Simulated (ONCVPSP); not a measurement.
## What the settings do to the ONCV potential of Fr

Base potential:

* Element: Fr
* Generator: ONCVPSP 4.0.1
* Type: optimised norm-conserving Vanderbilt (ONCV)
* Functional: PBE
* Relativity: scalar-relativistic
* Frozen core: [Xe] 4f14 5d10 6s2
* Valence charge: 7
* Reference configuration: 6p6 7s0.75 7p0.25
* Partial waves: 7s: rc 4.00 bohr, ncon 4, nbas 8, qcut 1.5 1/bohr, 2 projectors, debl 3.4 Ha; 6p+7p: rc 3.80 bohr, ncon 4, nbas 7, qcut 4.1 1/bohr, 2 projectors; d scattering state at 0.05 Ha: rc 4.00 bohr, ncon 4, nbas 9, qcut 2 1/bohr, 3 projectors, debl 1.7 Ha; f scattering state at 0.2 Ha: rc 3.80 bohr, ncon 5, nbas 10, qcut 3 1/bohr, local
* Local potential: the f channel
* Core correction: Teter function, fcfact 2.5, rcfact 1.8

Cutoffs, loose and tight: the cutoffs (Ha) at which the residual kinetic energy of the hardest occupied pseudo-wave falls to 1 and 0.1 mHa per electron. They do not see the model core or the augmentation charge, which bear on the density cutoff. Test errors are all-electron minus pseudo excitation energies from the reference, over the configurations 6p6 7s1 7p0; 6p6 7s0 7p0; 6p6 7s0.5 7p0; 6p6 7s0 7p1. A dash means not determined; rows that change the core or the reference have their own tests.

For the base: The cutoffs count occupied waves only; projector 2 of the s channel, the hardest unoccupied one, needs 18 Ha at the loose tolerance.

A true bound ghost makes a file unfit for plane-wave use even where its test errors are small: the radial tests pick states by their node count and pass the ghost by.

```csv
change,outcome,"cutoff, loose","cutoff, tight",bound ghosts,GHOST(+) flags above zero,largest test error (meV)
base,generated,3.4 Ha,4.3 Ha,"s, p","s, d",-22
"d: ncon 3, nbas 8",generated,3.4 Ha,4.3 Ha,"s, p","s, d",-22
fully relativistic,generated,4.2 Ha,5.2 Ha,"s, p3/2, p1/2","s, d5/2",-23
f: nbas 8,generated,3.4 Ha,4.3 Ha,"s, p","s, d",-22
"reference 6p6 7s1; wave 6p+7p: rc 3.80 bohr, ncon 4, nbas 7, qcut 4.1 1/bohr, 2 projectors becomes 6p: rc 3.80 bohr, ncon 4, nbas 7, qcut 4.1 1/bohr, 2 projectors, debl 3.2 Ha",generated,3.4 Ha,4.3 Ha,s,"s, p",-193
```

Task: What comes out with this change to the base: core correction Teter function, fcfact 3, rcfact 1.65?

Result: outcome: generated; cutoff, loose: 3.4 Ha; cutoff, tight: 4.3 Ha; bound ghosts: s, p; GHOST(+) flags above zero: s, d; largest test error (meV): -10.

Task: What comes out with this change to the base: core correction Teter function, fcfact 2.5, rcfact 1.62?

Result: outcome: generated; cutoff, loose: 3.4 Ha; cutoff, tight: 4.3 Ha; bound ghosts: s, p; GHOST(+) flags above zero: s, d; largest test error (meV): -6.4.

Timing: 7 timed runs behind this took 10 to 15 s of wall time each (median 10 s), on one thread (processor not recorded).
